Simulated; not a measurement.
Species: Lv9+. Configuration: [Rn] 5f(5/2: 6, 7/2: 7) 6d(3/2: 4, 5/2: 4) (not the ground configuration). All-electron calculation, Dirac Kohn-Sham, BLYP, spin-unpolarised, spherical densities, finite nucleus; Fermi nuclear charge, rms radius 6.12 fm (estimated from 0.836 A^(1/3) + 0.57 fm). Program: a radial shooting solver on a logarithmic mesh with Libxc functionals.

Spin-orbit splittings of the eigenvalues, e(l+1/2) - e(l-1/2), with zeta = 2 splitting/(2l+1) and mean radii in bohr:

| shell | occ. | splitting (eV) | zeta (eV) | <r> j=l-1/2 | <r> j=l+1/2 |
|---|---|---|---|---|---|
| 2p | 6 | 13320 | 8881 | 0.02864 | 0.04280 |
| 3p | 6 | 3241 | 2161 | 0.09192 | 0.1172 |
| 3d | 10 | 526.6 | 210.6 | 0.09963 | 0.1063 |
| 4p | 6 | 934.9 | 623.3 | 0.2096 | 0.2552 |
| 4d | 10 | 144.6 | 57.84 | 0.2461 | 0.2579 |
| 4f | 14 | 43.06 | 12.30 | 0.2367 | 0.2422 |
| 5p | 6 | 276.0 | 184.0 | 0.4265 | 0.5132 |
| 5d | 10 | 38.22 | 15.29 | 0.5373 | 0.5618 |
| 5f | 13 | 8.790 | 2.511 | 0.6257 | 0.6395 |
| 6p | 6 | 67.07 | 44.71 | 0.8741 | 1.065 |
| 6d | 8 | 7.275 | 2.910 | 1.228 | 1.285 |

Time and hardware: the calculation behind this needed 0.18 s of wall time on one thread (processor not recorded).
